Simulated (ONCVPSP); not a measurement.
ruthenium (Ru): ONCV pseudisation with PBE, scalar-relativistic reference atom.

```
Element                 : Ru (Z = 44)
Generator               : ONCVPSP 4.0.1
Type                    : optimised norm-conserving Vanderbilt (ONCV)
Functional              : PBE
Relativity              : scalar-relativistic
Frozen core             : [Ar] 3d10
Valence charge          : 16
Reference configuration : 4s2 4p6 4d7 5s1
Partial waves           : 4s+5s: rc 1.70 bohr, ncon 3, nbas 8, qcut 8.1 1/bohr, 3 projectors, debl 0.5 Ha; 4p: rc 0.40 bohr, ncon 4, nbas 8, qcut 17.4 1/bohr, 1 projector; 4d: rc 2.15 bohr, ncon 4, nbas 9, qcut 6.5 1/bohr, 2 projectors, debl 0.5 Ha
Local potential         : polynomial inside 0.30 bohr (lpopt 4, dvloc0 0 Ha)
Core correction         : polynomial model core, fcfact 0.3
```

Task: Does the generator finish with these settings?

Result: No. ONCVPSP 4.0.1 stopped with "oncvpsp: lschvkbb ERROR 2 1 100": the bound-state solver with the separable projectors failed. The 4p radius of 0.40 bohr lies inside the outermost node of the all-electron wave at 0.49 bohr.

Time and hardware: the ONCVPSP run behind this lasted 2.5 s of wall time on one thread (processor not recorded).
